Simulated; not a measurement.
Q: The actinium ion Ac43+, 46 electrons, occupied as [Kr] 4d10 (the NIST ground configuration). Method: Dirac Kohn-Sham, BLYP, spin-unpolarised, spherical densities, finite nucleus; Fermi nuclear charge, rms radius 5.6697 fm; computed with a radial shooting solver on a logarithmic mesh with Libxc functionals. Some entries of the table are withheld. Estimate them.

orbital,occ.,eigenvalue (eV),r(max) (bohr)
1s1/2,2,(1),0.008617
2s1/2,2,-21588.60,0.05105
2p1/2,2,(2),0.03672
2p3/2,4,(3),0.04527
3s1/2,2,-6787.968,(4)
3p1/2,2,-6466.878,(5)
3p3/2,4,-5713.915,(6)
3d3/2,4,-5198.926,0.1157
3d5/2,6,-5043.458,0.1202
4s1/2,2,-2911.463,0.3100
4p1/2,2,-2768.313,(7)
4p3/2,4,-2538.099,(8)
4d3/2,4,-2311.538,0.3173
4d5/2,6,-2264.971,0.3250

A: 
(1) 1s1/2 eigenvalue (eV): -108660.3
(2) 2p1/2 eigenvalue (eV): -20879.19
(3) 2p3/2 eigenvalue (eV): -17629.94
(4) 3s1/2 r(max) (bohr): 0.1435
(5) 3p1/2 r(max) (bohr): 0.1331
(6) 3p3/2 r(max) (bohr): 0.1499
(7) 4p1/2 r(max) (bohr): 0.3049
(8) 4p3/2 r(max) (bohr): 0.3333

Cost: the calculation behind this took 0.11 s of wall time on one thread (processor not recorded).
